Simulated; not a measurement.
Species: a nucleus of charge 87.6 with 86 electrons. Configuration: [Rn]. All-electron calculation, scalar-relativistic Kohn-Sham, PBE, spin-unpolarised, spherical densities, finite nucleus; Fermi nuclear charge, rms radius 5.7211 fm. Program: a radial shooting solver on a logarithmic mesh with Libxc functionals.

Unscreened Slater integrals over Kohn-Sham orbitals (cm^-1).

| integral | value |
|---|---|
| F0(6p,6p) | 93038 |
| F2(6p,6p) | 50817 |
| F0(6p,6s) | 102090 |
| G1(6p,6s) | 63545 |
| F0(6p,5d) | 114040 |
| F2(6p,5d) | 37031 |
| G1(6p,5d) | 11870 |
| G3(6p,5d) | 10909 |
| F0(6p,5p) | 116670 |
| F2(6p,5p) | 30594 |
| G0(6p,5p) | 5166.4 |
| G2(6p,5p) | 7083.1 |
| F0(6s,6s) | 115780 |
| F0(6s,5d) | 136710 |
| G2(6s,5d) | 25005 |
| F0(6s,5p) | 141150 |
| G1(6s,5p) | 11745 |
| F0(5d,5d) | 195500 |
| F2(5d,5d) | 103500 |
| F4(5d,5d) | 70092 |
| F0(5d,5p) | 212590 |
| F2(5d,5p) | 110290 |
| G1(5d,5p) | 136600 |
| G3(5d,5p) | 85846 |
| F0(5p,5p) | 236250 |
| F2(5p,5p) | 127690 |

Time and hardware: the run behind this took 0.17 s on one thread (processor not recorded).
